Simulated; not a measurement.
Problem. All-electron atom: Hs+ in [Rn] 5f12 6d5 7s2 7p2 (not the ground configuration). All-electron calculation, Dirac Kohn-Sham, PBEsol, spin-unpolarised, spherical densities, point nucleus; open shells fill j = l - 1/2 first. Program: a radial shooting solver on a logarithmic mesh with Libxc functionals. Some entries of the table are withheld. Estimate them.

orbital,occ.,eigenvalue (hartree),<1/r> (bohr^-1),<r> (bohr)
1s1/2,2,-6411.741,173.8,0.01045
2s1/2,2,-1280.798,45.83,0.04297
2p1/2,2,(1),45.49,0.03383
2p3/2,4,(2),27.51,0.04656
3s1/2,2,-340.0774,16.12,0.1135
3p1/2,2,-321.6689,15.95,0.1056
3p3/2,4,-243.5485,11.15,0.1283
3d3/2,4,-217.1088,11.06,0.1095
3d5/2,6,-203.2192,10.30,0.1158
4s1/2,2,-95.70730,6.859,0.2439
4p1/2,2,-87.13037,6.717,0.2403
4p3/2,4,-65.19596,5.084,0.2823
4d3/2,4,-52.49277,4.917,0.2742
4d5/2,6,-48.83373,4.647,0.2856
4f5/2,6,-32.12487,4.428,0.2655
4f7/2,8,-31.06496,4.327,0.2708
5s1/2,2,-24.57884,3.150,0.4861
5p1/2,2,-20.89390,3.026,0.4969
5p3/2,4,-14.77386,2.396,0.5806
5d3/2,4,-9.57948,2.191,0.6189
5d5/2,6,-8.69314,2.081,0.6447
6s1/2,2,-4.73072,(3),1.005
6p1/2,2,-3.46499,1.271,1.082
5f5/2,6,(4),1.691,0.7701
5f7/2,6,(5),1.649,0.7880
6p3/2,4,-2.22898,1.004,1.306
6d3/2,4,-0.81369,0.7603,1.699
6d5/2,1,-0.70982,0.7116,1.806
7s1/2,2,-0.70837,0.5331,2.412
7p1/2,2,-0.43528,0.4418,(6)
7p3/2,0,-0.29888,0.3478,(7)

Solution. 
(1) 2p1/2 eigenvalue (hartree): -1239.407
(2) 2p3/2 eigenvalue (hartree): -913.7374
(3) 6s1/2 <1/r> (bohr^-1): 1.388
(4) 5f5/2 eigenvalue (hartree): -2.65742
(5) 5f7/2 eigenvalue (hartree): -2.48243
(6) 7p1/2 <r> (bohr): 2.876
(7) 7p3/2 <r> (bohr): 3.586

The calculation behind this took 0.18 s (wall time) on one thread (processor not recorded).
